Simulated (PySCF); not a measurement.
**Vertical excitation energies**

Species: RuCp(CO)2(SiH3), C7H8O2RuSi (singlet state).
SMILES: `[O+]#[C-]->[Ru+]1234([SiH3])(<-[C-]#[O+])<-[cH]5[cH]->1[cH]->2[cH-]->3[cH]->45`

Theory: TDDFT PBE0/def2-SVPD, vertical, gas phase, core orbitals frozen in the response, def2 core potentials past Kr (PySCF). Isolated species at its PBE0-D3(BJ)/def2-SVP geometry, gas phase. Spin–orbit coupling is left out.

**Question.** What does the calculation give for the low-lying excited states?

**Answer.** 

```json
{"state": "S1", "E (eV)": "4.38", "ν̃ (cm⁻¹)": "35330", "f": "0.0000", "|μ| (D)": "0.04", "main configurations (H = HOMO, L = LUMO)": "H→L (92%)"}
{"state": "S2", "E (eV)": "4.73", "ν̃ (cm⁻¹)": "38130", "f": "0.0072", "|μ| (D)": "0.63", "main configurations (H = HOMO, L = LUMO)": "H-1→L (50%), H→L+1 (39%)"}
{"state": "S3", "E (eV)": "4.85", "ν̃ (cm⁻¹)": "39100", "f": "0.053", "|μ| (D)": "1.69", "main configurations (H = HOMO, L = LUMO)": "H→L+1 (42%), H-1→L (36%)"}
{"state": "S4", "E (eV)": "4.96", "ν̃ (cm⁻¹)": "39980", "f": "0.0050", "|μ| (D)": "0.51", "main configurations (H = HOMO, L = LUMO)": "H-1→L+1 (89%)"}
{"state": "S5", "E (eV)": "5.26", "ν̃ (cm⁻¹)": "42440", "f": "0.0004", "|μ| (D)": "0.14", "main configurations (H = HOMO, L = LUMO)": "H→L+2 (71%)"}
{"state": "S6", "E (eV)": "5.33", "ν̃ (cm⁻¹)": "43030", "f": "0.0002", "|μ| (D)": "0.10", "main configurations (H = HOMO, L = LUMO)": "H-2→L (46%), H-3→L (20%), H→L+3 (19%)"}
{"state": "S7", "E (eV)": "5.48", "ν̃ (cm⁻¹)": "44170", "f": "0.0025", "|μ| (D)": "0.34", "main configurations (H = HOMO, L = LUMO)": "H→L+5 (58%), H-1→L+2 (19%)"}
{"state": "S8", "E (eV)": "5.55", "ν̃ (cm⁻¹)": "44750", "f": "0.0065", "|μ| (D)": "0.56", "main configurations (H = HOMO, L = LUMO)": "H-2→L (35%), H-3→L (32%), H→L+3 (21%)"}
{"state": "S9", "E (eV)": "5.55", "ν̃ (cm⁻¹)": "44800", "f": "0.024", "|μ| (D)": "1.07", "main configurations (H = HOMO, L = LUMO)": "H-2→L+1 (63%), H-3→L+1 (11%), H→L+2 (8%)"}
{"state": "S10", "E (eV)": "5.79", "ν̃ (cm⁻¹)": "46670", "f": "0.0063", "|μ| (D)": "0.54", "main configurations (H = HOMO, L = LUMO)": "H→L+3 (34%), H-3→L (27%), H-1→L+4 (11%)"}
```

Triplets (Tamm–Dancoff): T1 4.06 eV, H→L (86%); T2 4.12 eV, H→L+1 (86%); T3 4.30 eV, H-1→L (82%); T4 4.47 eV, H-1→L+1 (78%), H→L+3 (8%).

The lowest singlet comes at 283 nm (423 kJ/mol) in the ultraviolet; it is dark (f under 0.0005); its leading configuration is HOMO→LUMO (92%). The strongest level in the table is S3 at 4.85 eV (256 nm, f = 0.053). S8/S9 lie within about 0.01 eV of each other. For S1 the Löwdin share of ruthenium is 32% in HOMO and 28% in LUMO; for S3 the Löwdin share of ruthenium is 32% in HOMO and 40% in LUMO+1. Weighted by f, the mean energy of these states is 5.12 eV. Of the 10 states listed, 2 reach f = 0.01 and 3 stay under 0.0005. The listed states span 1.41 eV, and the widest gap between neighbours is 0.35 eV (S1 to S2). No computed singlet lies in the visible range (380 to 750 nm); the lowest, at 283 nm, stands 1.12 eV above its violet end (3.26 eV). The window holds the lowest 10 singlets.

The TDDFT PBE0/def2-SVPD run behind this (19 atoms in its input) took 2.5 min on one thread of Arm Neoverse V2, with a peak memory of 1.5 GiB. The host was shared with other jobs, which can slow a run.
